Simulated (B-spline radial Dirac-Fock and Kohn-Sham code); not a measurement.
**What relativity does to the binding energies of Hs¹⁰¹⁺**

System: Hs¹⁰¹⁺, configuration [He] 2s2 2p3 (predicted ground configuration).

Both columns are ΔSCF binding energies of the configuration average from a B-spline atomic structure program: non-relativistic Hartree-Fock with a point nucleus, and Dirac-Fock with a finite nucleus and the Coulomb interaction alone, averaged over the two j levels with weights 2j+1.

```csv
shell,Hartree-Fock (eV),Dirac-Fock (eV),shift (eV),shift (%)
1s,153694.0,188631.1,+34937.15,+22.73
2s,36806.5,47584.8,+10778.28,+29.28
2p,36458.0,40785.7,+4327.71,+11.87
```

Relativity binds 1s, 2s, 2p more strongly, among those listed most of all 2s in relative terms.

Values without a named source are computed, but for edge energies of neutral atoms, which are taken from tables.
